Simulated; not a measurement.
The numbers below are computed, except where a source is named.
Species: Ac I. Configuration: [Rn] 7s2 7d1 (not the ground configuration). Code: a radial shooting solver on a logarithmic mesh with Libxc functionals. Model: Dirac Kohn-Sham, BLYP, spin-unpolarised, spherical densities, point nucleus; open shells are shared between the two j in proportion to 2j + 1. Some entries of the table are withheld. Estimate them.

orbital,occ.,eigenvalue (eV),r(max) (bohr)
1s1/2,2,-106904.4,(1)
2s1/2,2,-19717.09,0.05100
2p1/2,2,-18988.36,0.03671
2p3/2,4,-15736.10,0.04527
3s1/2,2,-4918.417,0.1438
3p1/2,2,-4588.457,0.1334
3p3/2,4,-3845.816,0.1504
3d3/2,4,-3318.508,0.1160
3d5/2,6,-3165.383,0.1206
4s1/2,2,-1224.614,0.3208
4p1/2,2,-1077.722,0.3172
4p3/2,4,-887.4610,0.3507
4d3/2,4,-652.0957,(2)
4d5/2,6,-616.8504,(3)
4f5/2,6,-308.3923,0.2999
4f7/2,8,-299.5164,0.3042
5s1/2,2,-265.7457,0.6747
5p1/2,2,-210.5096,0.6975
5p3/2,4,-167.7757,0.7698
5d3/2,4,-87.4972,0.8441
5d5/2,6,-81.3218,0.8687
6s1/2,2,-44.5410,1.463
6p1/2,2,-29.1742,1.609
6p3/2,4,-22.3395,1.802
7s1/2,2,-6.5843,3.550
6d3/2,0,(4),(5)
6d5/2,0,(6),(7)
7p1/2,0,-3.6110,4.296
7p3/2,0,-2.8310,4.859
7d3/2,0.4,-0.5843,(8)
7d5/2,0.6,-0.5571,(9)

Answer. 
(1) 1s1/2 r(max) (bohr): 0.008600
(2) 4d3/2 r(max) (bohr): 0.3393
(3) 4d5/2 r(max) (bohr): 0.3491
(4) 6d3/2 eigenvalue (eV): -5.7267
(5) 6d3/2 r(max) (bohr): 2.499
(6) 6d5/2 eigenvalue (eV): -5.2460
(7) 6d5/2 r(max) (bohr): 2.602
(8) 7d3/2 r(max) (bohr): 10.21
(9) 7d5/2 r(max) (bohr): 10.48

The run behind this took 0.22 s of wall time on one thread (processor not recorded).
